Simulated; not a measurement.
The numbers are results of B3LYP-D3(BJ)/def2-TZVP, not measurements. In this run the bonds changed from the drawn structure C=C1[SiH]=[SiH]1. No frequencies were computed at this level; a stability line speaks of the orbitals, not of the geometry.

Input:
```yaml
crystal:
  periodic: [false, false, false]
  atoms:
    - { symbol: C, position_ang: [1.471909, 0.046842, 0.267656] }
    - { symbol: C, position_ang: [0.226188, -0.073417, -0.204326] }
    - { symbol: Si, position_ang: [-0.81608, -1.455001, -0.160556] }
    - { symbol: Si, position_ang: [-0.744362, 1.115777, -1.004864] }
    - { symbol: H, position_ang: [2.034965, 0.974777, 0.188419] }
    - { symbol: H, position_ang: [1.986166, -0.77451, 0.762929] }
    - { symbol: H, position_ang: [-2.11914, -1.341922, 0.543268] }
    - { symbol: H, position_ang: [-2.039645, 1.507453, -0.392527] }
basis:
  gaussian: { orbitals: def2-tzvp }
hamiltonian:
  xc: b3lyp
  dispersion: d3bj
relax:
  max_steps: 150
```

Output:

```
[...]
these checks for a lower state are left out or cut short: starts, cluster_reference, orbital_swaps, neighbouring_geometries, increment
1058 factors; their error is unknown
mean field evaluation 128: about -17892.5622 eV, gradient 1.5e-4 eV
mean field -17892.56223071 eV, -657.5395339644 hartree, gradient 1.6e-5 eV, S^2 0.000000; 0 other end points of the search recorded, 0 dependent functions left out
reference -17892.56249227 eV, -657.5395435766 hartree; 22, 22 occupied and 138, 138 virtual orbitals, 1058 factors
relax step  11: F+E_penalty+E_count = -17892.99943403 eV  Δ(F+E_penalty+E_count) = -3.130e-2 eV  max|allowed force component| = 8.971e-1 eV/Å  Δτ_max = 0.1911 Å  (39 SCF iters, accepted)
these checks for a lower state are left out or cut short: starts, cluster_reference, orbital_swaps, neighbouring_geometries, increment
1058 factors; their error is unknown
mean field -17892.65067956 eV, -657.5427843995 hartree, gradient 2.6e-5 eV, S^2 0.000000; 0 other end points of the search recorded, 0 dependent functions left out
reference -17892.65094352 eV, -657.5427940999 hartree; 22, 22 occupied and 138, 138 virtual orbitals, 1058 factors
relax step  12: F+E_penalty+E_count = -17893.08824713 eV  Δ(F+E_penalty+E_count) = -8.881e-2 eV  max|allowed force component| = 6.931e-1 eV/Å  Δτ_max = 0.1867 Å  (38 SCF iters, accepted)
these checks for a lower state are left out or cut short: starts, cluster_reference, orbital_swaps, neighbouring_geometries, increment
1058 factors; their error is unknown
mean field -17892.77172382 eV, -657.5472326940 hartree, gradient 1.2e-5 eV, S^2 0.000000; 0 other end points of the search recorded, 0 dependent functions left out
reference -17892.77198863 eV, -657.5472424256 hartree; 22, 22 occupied and 138, 138 virtual orbitals, 1058 factors
relax step  13: F+E_penalty+E_count = -17893.21443088 eV  Δ(F+E_penalty+E_count) = -1.262e-1 eV  max|allowed force component| = 7.672e-1 eV/Å  Δτ_max = 0.1957 Å  (38 SCF iters, accepted)
these checks for a lower state are left out or cut short: starts, cluster_reference, orbital_swaps, neighbouring_geometries, increment
1058 factors; their error is unknown
mean field -17892.91842573 eV, -657.5526238897 hartree, gradient 1.2e-5 eV, S^2 0.000000; 0 other end points of the search recorded, 0 dependent functions left out
reference -17892.91868792 eV, -657.5526335253 hartree; 22, 22 occupied and 138, 138 virtual orbitals, 1058 factors
relax step  14: F+E_penalty+E_count = -17893.36229454 eV  Δ(F+E_penalty+E_count) = -1.479e-1 eV  max|allowed force component| = 5.773e-1 eV/Å  Δτ_max = 0.1969 Å  (39 SCF iters, accepted)
these checks for a lower state are left out or cut short: starts, cluster_reference, orbital_swaps, neighbouring_geometries, increment
1058 factors; their error is unknown
mean field evaluation 160: about -17893.0978 eV, gradient 7.7e-3 eV
mean field -17893.09777589 eV, -657.5592148868 hartree, gradient 5.1e-5 eV, S^2 0.000000; 0 other end points of the search recorded, 0 dependent functions left out
reference -17893.09803468 eV, -657.5592243972 hartree; 22, 22 occupied and 138, 138 virtual orbitals, 1058 factors
relax step  15: F+E_penalty+E_count = -17893.53958416 eV  Δ(F+E_penalty+E_count) = -1.773e-1 eV  max|allowed force component| = 4.972e-1 eV/Å  Δτ_max = 0.1959 Å  (34 SCF iters, accepted)
these checks for a lower state are left out or cut short: starts, cluster_reference, orbital_swaps, neighbouring_geometries, increment
1058 factors; their error is unknown
mean field -17893.27607782 eV, -657.5657673616 hartree, gradient 1.9e-5 eV, S^2 0.000000; 0 other end points of the search recorded, 0 dependent functions left out
reference -17893.27633433 eV, -657.5657767884 hartree; 22, 22 occupied and 138, 138 virtual orbitals, 1058 factors
relax step  16: F+E_penalty+E_count = -17893.71321747 eV  Δ(F+E_penalty+E_count) = -1.736e-1 eV  max|allowed force component| = 3.145e-1 eV/Å  Δτ_max = 0.1953 Å  (40 SCF iters, accepted)
these checks for a lower state are left out or cut short: starts, cluster_reference, orbital_swaps, neighbouring_geometries, increment
1058 factors; their error is unknown
mean field -17893.25672172 eV, -657.5650560382 hartree, gradient 1.4e-5 eV, S^2 0.000000; 0 other end points of the search recorded, 0 dependent functions left out
reference -17893.25697718 eV, -657.5650654261 hartree; 22, 22 occupied and 138, 138 virtual orbitals, 1058 factors
relax step  17: F+E_penalty+E_count = -17893.66217378 eV  Δ(F+E_penalty+E_count) = +5.104e-2 eV  max|allowed force component| = 1.155e0 eV/Å  Δτ_max = 0.1949 Å  (39 SCF iters, rejected (line search))
these checks for a lower state are left out or cut short: starts, cluster_reference, orbital_swaps, neighbouring_geometries, increment
1058 factors; their error is unknown
mean field -17893.34513852 eV, -657.5683052957 hartree, gradient 7.0e-5 eV, S^2 0.000000; 0 other end points of the search recorded, 0 dependent functions left out
reference -17893.34539593 eV, -657.5683147554 hartree; 22, 22 occupied and 138, 138 virtual orbitals, 1058 factors
relax step  18: F+E_penalty+E_count = -17893.77133313 eV  Δ(F+E_penalty+E_count) = -5.812e-2 eV  max|allowed force component| = 3.002e-1 eV/Å  Δτ_max = 0.0950 Å  (33 SCF iters, accepted)
these checks for a lower state are left out or cut short: starts, cluster_reference, orbital_swaps, neighbouring_geometries, increment
1058 factors; their error is unknown
mean field evaluation 192: about -17893.3607 eV, gradient 2.3e-5 eV
mean field -17893.36066432 eV, -657.5688758582 hartree, gradient 2.3e-5 eV, S^2 0.000000; 0 other end points of the search recorded, 0 dependent functions left out
reference -17893.36092196 eV, -657.5688853265 hartree; 22, 22 occupied and 138, 138 virtual orbitals, 1058 factors
relax step  19: F+E_penalty+E_count = -17893.78487618 eV  Δ(F+E_penalty+E_count) = -1.354e-2 eV  max|allowed force component| = 2.899e-1 eV/Å  Δτ_max = 0.1000 Å  (33 SCF iters, accepted)
these checks for a lower state are left out or cut short: starts, cluster_reference, orbital_swaps, neighbouring_geometries, increment
1058 factors; their error is unknown
mean field -17893.37439062 eV, -657.5693802906 hartree, gradient 1.5e-5 eV, S^2 0.000000; 0 other end points of the search recorded, 0 dependent functions left out
reference -17893.37464815 eV, -657.5693897547 hartree; 22, 22 occupied and 138, 138 virtual orbitals, 1058 factors
relax step  20: F+E_penalty+E_count = -17893.79573938 eV  Δ(F+E_penalty+E_count) = -1.086e-2 eV  max|allowed force component| = 1.950e-1 eV/Å  Δτ_max = 0.0972 Å  (33 SCF iters, accepted)
these checks for a lower state are left out or cut short: starts, cluster_reference, orbital_swaps, neighbouring_geometries, increment
1058 factors; their error is unknown
mean field -17893.38672924 eV, -657.5698337263 hartree, gradient 1.4e-5 eV, S^2 0.000000; 0 other end points of the search recorded, 0 dependent functions left out
reference -17893.38698701 eV, -657.5698431992 hartree; 22, 22 occupied and 138, 138 virtual orbitals, 1058 factors
relax step  21: F+E_penalty+E_count = -17893.80568609 eV  Δ(F+E_penalty+E_count) = -9.947e-3 eV  max|allowed force component| = 1.610e-1 eV/Å  Δτ_max = 0.0691 Å  (33 SCF iters, accepted)
these checks for a lower state are left out or cut short: starts, cluster_reference, orbital_swaps, neighbouring_geometries, increment
1058 factors; their error is unknown
mean field -17893.40425373 eV, -657.5704777397 hartree, gradient 2.5e-5 eV, S^2 0.000000; 0 other end points of the search recorded, 0 dependent functions left out
reference -17893.40450910 eV, -657.5704871242 hartree; 22, 22 occupied and 138, 138 virtual orbitals, 1058 factors
relax step  22: F+E_penalty+E_count = -17893.82451676 eV  Δ(F+E_penalty+E_count) = -1.883e-2 eV  max|allowed force component| = 2.518e-1 eV/Å  Δτ_max = 0.1719 Å  (37 SCF iters, accepted)
these checks for a lower state are left out or cut short: starts, cluster_reference, orbital_swaps, neighbouring_geometries, increment
1058 factors; their error is unknown
mean field -17893.44637736 eV, -657.5720257544 hartree, gradient 2.6e-5 eV, S^2 0.000000; 0 other end points of the search recorded, 0 dependent functions left out
reference -17893.44663198 eV, -657.5720351114 hartree; 22, 22 occupied and 138, 138 virtual orbitals, 1058 factors
relax step  23: F+E_penalty+E_count = -17893.86816053 eV  Δ(F+E_penalty+E_count) = -4.364e-2 eV  max|allowed force component| = 4.990e-1 eV/Å  Δτ_max = 0.1903 Å  (37 SCF iters, accepted)
these checks for a lower state are left out or cut short: starts, cluster_reference, orbital_swaps, neighbouring_geometries, increment
1058 factors; their error is unknown
mean field evaluation 224: about -17893.4813 eV, gradient 1.9e-1 eV
mean field -17893.52999317 eV, -657.5750985787 hartree, gradient 1.6e-5 eV, S^2 0.000000; 0 other end points of the search recorded, 0 dependent functions left out
reference -17893.53024695 eV, -657.5751079048 hartree; 22, 22 occupied and 138, 138 virtual orbitals, 1058 factors
relax step  24: F+E_penalty+E_count = -17893.95066371 eV  Δ(F+E_penalty+E_count) = -8.250e-2 eV  max|allowed force component| = 5.771e-1 eV/Å  Δτ_max = 0.1581 Å  (32 SCF iters, accepted)
these checks for a lower state are left out or cut short: starts, cluster_reference, orbital_swaps, neighbouring_geometries, increment
1058 factors; their error is unknown
mean field -17893.52951448 eV, -657.5750809873 hartree, gradient 2.5e-5 eV, S^2 0.000000; 0 other end points of the search recorded, 0 dependent functions left out
reference -17893.52976819 eV, -657.5750903110 hartree; 22, 22 occupied and 138, 138 virtual orbitals, 1058 factors
relax step  25: F+E_penalty+E_count = -17893.93487754 eV  Δ(F+E_penalty+E_count) = +1.579e-2 eV  max|allowed force component| = 1.016e0 eV/Å  Δτ_max = 0.1948 Å  (38 SCF iters, rejected (line search))
these checks for a lower state are left out or cut short: starts, cluster_reference, orbital_swaps, neighbouring_geometries, increment
1058 factors; their error is unknown
mean field -17893.58736773 eV, -657.5772070550 hartree, gradient 9.6e-6 eV, S^2 0.000000; 0 other end points of the search recorded, 0 dependent functions left out
reference -17893.58762081 eV, -657.5772163555 hartree; 22, 22 occupied and 138, 138 virtual orbitals, 1058 factors
relax step  26: F+E_penalty+E_count = -17894.00975899 eV  Δ(F+E_penalty+E_count) = -5.910e-2 eV  max|allowed force component| = 5.281e-1 eV/Å  Δτ_max = 0.0971 Å  (32 SCF iters, accepted)
these checks for a lower state are left out or cut short: starts, cluster_reference, orbital_swaps, neighbouring_geometries, increment
1058 factors; their error is unknown
mean field -17893.59141080 eV, -657.5773556351 hartree, gradient 2.5e-5 eV, S^2 0.000000; 0 other end points of the search recorded, 0 dependent functions left out
reference -17893.59166382 eV, -657.5773649333 hartree; 22, 22 occupied and 138, 138 virtual orbitals, 1058 factors
relax step  27: F+E_penalty+E_count = -17894.01523653 eV  Δ(F+E_penalty+E_count) = -5.478e-3 eV  max|allowed force component| = 6.038e-2 eV/Å  Δτ_max = 0.0323 Å  (32 SCF iters, accepted)
these checks for a lower state are left out or cut short: starts, cluster_reference, orbital_swaps, neighbouring_geometries, increment
1058 factors; their error is unknown
mean field evaluation 256: about -17893.5918 eV, gradient 3.1e-3 eV
mean field -17893.59175607 eV, -657.5773683234 hartree, gradient 2.4e-5 eV, S^2 0.000000; 0 other end points of the search recorded, 0 dependent functions left out
reference -17893.59200900 eV, -657.5773776185 hartree; 22, 22 occupied and 138, 138 virtual orbitals, 1058 factors
relax step  28: F+E_penalty+E_count = -17894.01523220 eV  Δ(F+E_penalty+E_count) = +4.325e-6 eV  max|allowed force component| = 3.163e-2 eV/Å  Δτ_max = 0.0118 Å  (33 SCF iters, rejected (line search))
these checks for a lower state are left out or cut short: starts, cluster_reference, orbital_swaps, neighbouring_geometries, increment
1058 factors; their error is unknown
mean field -17893.59180460 eV, -657.5773701068 hartree, gradient 2.4e-5 eV, S^2 0.000000; 0 other end points of the search recorded, 0 dependent functions left out
reference -17893.59205759 eV, -657.5773794040 hartree; 22, 22 occupied and 138, 138 virtual orbitals, 1058 factors
relax step  29: F+E_penalty+E_count = -17894.01542932 eV  Δ(F+E_penalty+E_count) = -1.928e-4 eV  max|allowed force component| = 1.141e-3 eV/Å  Δτ_max = 0.0048 Å  (33 SCF iters, accepted)
1058 factors; their error is unknown
mean field evaluation 288: about -17893.5918 eV, gradient 4.4e-4 eV
mean field -17893.59180460 eV, -657.5773701068 hartree, gradient 2.4e-5 eV, S^2 0.000000; 1 other end points of the search recorded, 0 dependent functions left out
reference -17893.59205759 eV, -657.5773794040 hartree; 22, 22 occupied and 138, 138 virtual orbitals, 1058 factors
Total energy: -17894.01568231 eV, -657.5929473254 hartree
Atom 0 at     1.561126     0.037105     0.194372 Å, force     0.000732     0.000373     0.000527 eV/Å
Atom 1 at     0.245050     0.005396     0.030126 Å, force    -0.000772     0.000546     0.000368 eV/Å
Atom 2 at    -1.250996    -0.898557     0.717749 Å, force    -0.000504     0.000796    -0.000535 eV/Å
Atom 3 at    -1.077580     0.842806    -1.007983 Å, force    -0.000151    -0.000183     0.000432 eV/Å
Atom 4 at     2.204499     0.701945    -0.378112 Å, force     0.000570    -0.001141     0.000411 eV/Å
Atom 5 at     2.074938    -0.599672     0.911451 Å, force     0.000561     0.000589    -0.000986 eV/Å
Atom 6 at    -1.776021    -0.742108    -0.927265 Å, force    -0.000336     0.000140     0.000312 eV/Å
Atom 7 at    -1.981016     0.653085     0.459662 Å, force    -0.000100    -0.001120    -0.000528 eV/Å
Dipole moment:     0.099809     0.002376     0.012513 e Å
```

Cost: very roughly 2.5 core-minutes.
